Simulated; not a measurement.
Reactions of Cl₂HInO, SMILES `[OH][In]([Cl])[Cl]`.

Calculated with an electronic-structure code (gas phase, PBE0-D4/def2-TZVP geometries, no zero-point term in ΔE). CCSD(T)/CBS adds triple-zeta CCSD(T) − MP2 to the extrapolated MP2 energy (def2 sets, frozen cores). This one scheme is used for every species, atoms too. Functionals use def2-TZVPP. Open shells (•) are unrestricted, without spin–orbit coupling. Spin–orbit coupling would lower the free atoms: a little for Cl, O; strongly for In. def2 core potentials past Kr. For Br, In outer-core shells are correlated without core-valence functions, so the limit isn't a true one: a few kJ/mol of doubt a bond, and 10 to 20 or more in all where bonds break to atoms. Scalar relativity is left out up to krypton. Each species was taken in one conformer, which may not be the lowest.

```
                                                                             reaction  PBE-D4 (kcal/mol)  ωB97M-V (kcal/mol)  CCSD(T)/CBS(def2) (kcal/mol)
                              `[OH][In]([Cl])[Cl]` + H₂O → `[OH][In]([OH])[Cl]` + HCl               19.7                20.9                          20.5
                      `[OH][In]([Cl])[Cl]` + `B1CO1` → `[Cl][In]([Cl])[CH]1BO1` + H₂O                6.6                 7.8                           7.3
                            `[OH][In]([Cl])[Cl]` + CH₃SH → `C[S][In]([Cl])[Cl]` + H₂O              -16.2               -15.4                         -16.2
                                         `[OH][In]([Cl])[Cl]` → 2 Cl• + H• + In• + O•              347.5               343.2                         346.7
                              `[OH][In]([Cl])[Cl]` + H₂S → `[OH][In]([SH])[Cl]` + HCl                2.9                 4.3                           3.8
`[OH][In]([Cl])[Cl]` + `Brc1cccc2ccccc12` → `[OH][In]([Cl])[Br]` + `Clc1cccc2ccccc12`               -4.2                -4.1                          -3.7
                              `[OH][In]([Cl])[Cl]` + H₂S → `[SH][In]([Cl])[Cl]` + H₂O              -16.4               -16.2                         -16.5
```

Largest T1 diagnostic: 0.016, for `B1CO1`.

Wall times of runs on species here (2 to 18 atoms): PBE-D4/def2-TZVPP single point (14 runs), 0.2 to 21 s each on 2 to 4 threads, plus one NVIDIA H100 GPU for 2 of the runs; B97M-V/def2-TZVPP single point (12 runs), 0.55 to 18 s each on 2 to 4 threads, plus one NVIDIA H100 GPU for 2 of the runs; CCSD(T)/def2-TZVPP single point (14 runs), 0.25 s to 3.8 min each on 2 to 4 threads, plus one NVIDIA H100 GPU for 4 of the runs; PBE0-D4/def2-TZVP vibrational analysis (10 runs), 0.8 s to 2.8 min each on 2 to 4 threads. They ran on various AMD EPYC, Arm Neoverse and Intel Xeon processors (where recorded). Some hosts and some GPUs were shared, so the times are rough. The program was a development build.
